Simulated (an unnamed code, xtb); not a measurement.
## Relaxing a trial structure of C2H7CuSi

The starting geometry of this gas-phase singlet has its atoms placed at random.

| atom | x (Å) | y (Å) | z (Å) |
| --- | --- | --- | --- |
| C | 0.0560 | 1.8782 | -1.3896 |
| C | -0.0356 | 0.6155 | 1.7721 |
| Cu | -1.0529 | -1.7212 | 1.2296 |
| Si | 1.5960 | 0.4540 | -0.2847 |
| H | -0.7739 | -0.4257 | 1.8748 |
| H | -1.9553 | -0.5506 | 0.1223 |
| H | 0.4765 | -0.1510 | -1.6487 |
| H | -0.2646 | 1.0652 | 0.1812 |
| H | 2.0987 | -0.3782 | 1.1954 |
| H | 1.1104 | -1.4661 | -0.7219 |
| H | -1.0219 | 1.5117 | -0.6656 |

Task: Guess where an optimisation with r2SCAN-D4/def2-SVP ends from this start.

Result: It ends as a structure given below by its coordinates. Distances that change by over a tenth: C2–H5 (1.28 → 1.10 Å), Si4–H9 (1.77 → 1.51 Å). Contacts that open: Cu3–H5 (1.47 → 4.52 Å), Cu3–H6 (1.85 → 3.12 Å). Contacts that close: C1–Cu3 (4.59 → 1.88 Å), C1–Si4 (2.37 → 1.87 Å), C1–H7 (2.09 → 1.11 Å), C1–H11 (1.35 → 1.11 Å), C2–Si4 (2.63 → 1.89 Å), C2–H6 (2.79 → 1.10 Å), C2–H8 (1.67 → 1.10 Å), Si4–H10 (2.03 → 1.50 Å).

The energy falls by 18.82 eV over 39 steps:

```csv
step,E − E(last) (eV)
1,18.816
5,8.715
9,4.331
14,2.273
18,1.681
22,1.541
26,0.658
31,0.158
35,0.002
39,0.000
```

Final geometry (Å):

```xyz
11

C     0.0415    0.6208   -1.3399
C    -0.4572   -0.1262    1.6258
Cu   -1.6070   -0.2141   -1.6670
Si    0.7578   -0.1838    0.1844
H    -0.0139   -0.5244    2.5528
H    -1.3619   -0.7151    1.3993
H     0.6666    0.4892   -2.2419
H    -0.7750    0.9111    1.8237
H     2.0295    0.4875    0.6323
H     1.1092   -1.6134   -0.1042
H    -0.1562    1.7001   -1.2003
```

From the same start GFN2-xTB ends elsewhere, differing in C2–Cu3 (1.99 against 3.49 Å here), C2–H6 (3.51 against 1.10 Å here), Cu3–H6 (1.52 against 3.12 Å here).

From so rough a start the end depends on the optimiser's path, so another program may land elsewhere. No frequencies were run, so the end isn't proven a minimum. Run with the unnamed code, 66 s on 2 threads of Intel(R) Xeon(R) 6975P-C (Granite Rapids) (shared host).
